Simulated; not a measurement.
Two isomers of C2H5AlO: A = `C[CH]1[O][AlH]1`, B = `[CH3][AlH][CH]=O`.

Isolated molecules relaxed with PBE0-D4/def2-TZVP; ΔE leaves out vibrations. CCSD(T)/CBS adds triple-zeta CCSD(T) − MP2 to the extrapolated MP2 energy (def2 sets, frozen cores). Functionals use def2-TZVPP. One conformer a species, not always the lowest.

Which is lower in electronic energy at CCSD(T)/CBS, and by how much? (Estimate.)

The calculation gave: A, by 2.3 kcal/mol.

Give E(B) − E(A) in kcal/mol with HF/def2-TZVPP, MP2/def2-TZVPP, CCSD(T)/def2-TZVPP, r2SCAN-D4, CCSD(T)/def2-SVP, B2PLYP, CCSD/def2-TZVPP. (Best estimate.)

The calculation gave: HF/def2-TZVPP -7.2, MP2/def2-TZVPP 4.1, CCSD(T)/def2-TZVPP 1.3, r2SCAN-D4 4.1, CCSD(T)/def2-SVP -1.8, B2PLYP 1.0, CCSD/def2-TZVPP 0.4. The order is the other way round with HF/def2-TZVPP, CCSD(T)/def2-SVP.

Does the order hold for the free energy at 298.15 K (harmonic terms from PBE0-D4)? (Estimate.)

The calculation gave: No: G(B) − G(A) = -3.4 kcal/mol, for one conformer each. Modes under 60 cm⁻¹, often nearly free rotors, make the harmonic entropy too high.

Largest T1 diagnostic: 0.016.

At CCSD(T), def2-SVP lies −4.1 kcal/mol from the extrapolated value and def2-TZVPP −1.1 kcal/mol. Leaving LDA and LC-ωPBE aside and taking each functional with its dispersion term where it has one, the values, not all of them listed here, spread over 4.6 kcal/mol, from BHLYP-D4 to r2SCAN-D4. LDA lies +7.6 kcal/mol from PBE without D4.

Wall-clock times of runs on species here (9 atoms): CCSD(T)/def2-SVP single point (2 runs), 2.2 to 2.8 s each; PBE0-D4/def2-TZVPP single point (2 runs), 2.5 to 2.9 s each; PBE0-D4/def2-TZVP relaxation (2 runs), 19 to 34 s each; PBE0-D4/def2-TZVP vibrational analysis (2 runs), 1.8 to 2.2 min each. They ran on 2 threads of Arm Neoverse V1 or Arm Neoverse V2. The hosts were shared, so the times are rough. The program was a development build.
